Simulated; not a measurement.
TiIMe3 (C₃H₉ITi) was relaxed with PBE-D4 (def2-SVP, def2-SVPD) in these states: charge +1 doublet, charge -1 doublet, neutral singlet. The geometries follow in no particular order.

In the def2 sets I takes a core potential; there is no spin–orbit coupling.

A:

```xyz
14

Ti   -0.148   -0.016   -0.565
I    -0.852   -0.096   -3.240
C    -1.548   -1.143    0.587
H    -2.592   -0.756    0.603
H    -1.135   -1.021    1.619
H    -1.589   -2.236    0.376
C    -0.062    1.966    0.211
H     0.611    2.676   -0.319
H     0.161    2.021    1.302
H    -1.109    2.327    0.066
C     1.808   -0.777   -0.199
H     2.639   -0.303   -0.768
H     1.723   -1.835   -0.550
H     2.093   -0.806    0.878
```

B:

```xyz
14

Ti    0.2869   -0.1197   -0.4564
I     1.6363   -0.6837   -2.5991
C    -1.5861    0.5875   -0.9096
H    -1.5086    1.4846   -1.5612
H    -2.0977    0.8605    0.0403
H    -2.1707   -0.1996   -1.4333
C     1.2281    1.3150    0.6704
H     2.2338    0.9574    0.9801
H     0.6090    1.5129    1.5739
H     1.3347    2.2512    0.0808
C     0.0442   -1.7714    0.7378
H     1.0346   -2.1388    1.0835
H    -0.4731   -2.5783    0.1751
H    -0.5713   -1.4777    1.6175
```

C:

```xyz
14

Ti   -0.1003   -0.2531    0.1423
I     0.7192   -2.4104    1.1453
C    -0.6382    0.7752    1.9215
H    -1.5508    0.2539    2.2774
H    -0.8290    1.7247    1.3618
H     0.1576    0.8724    2.6816
C    -1.0764   -1.0228   -1.5821
H    -0.4770   -1.6851   -2.2309
H    -1.2183    0.0006   -2.0091
H    -1.9971   -1.4906   -1.1760
C     1.5438    0.6693   -0.5355
H     2.0440    0.0599   -1.3188
H     2.2515    0.8782    0.2956
H     1.1711    1.6278   -0.9733
```

Q: Judge from the bond lengths which geometry belongs to which state (an estimate).

A: A is the charge -1 doublet (Ti1–I2 2.767 Å, Ti1–C11 2.130 Å, Ti1–C3 2.134 Å); B is the neutral singlet (Ti1–I2 2.594 Å, Ti1–C11 2.053 Å, Ti1–C3 2.053 Å); C is the charge +1 doublet (Ti1–I2 2.516 Å, Ti1–C11 2.003 Å, Ti1–C3 2.124 Å).

At PBE-D4/def2-SVPD the highest occupied level of the relaxed charge -1 doublet lies above zero (up to 1.37 eV). By energy differences its removal costs 1.44 eV (each at its own geometry, to the charge 0 singlet, at PBE0-D4/def2-TZVPD).

Wall times with 14 atoms in the input: PBE-D4/def2-SVPD relaxation, 43 s; PBE-D4/def2-SVP relaxation (2 runs), 16 s to 2.9 min each. They ran on 4 threads of Intel Xeon at 2.5 GHz. Launch command: `dft run in.yaml --threads 4 --pin off --events-out ev --progress --plain --max-ram 4787MiB`. Each time covers all that its run computed. The hosts were shared, so the times are rough. The program was a development build.
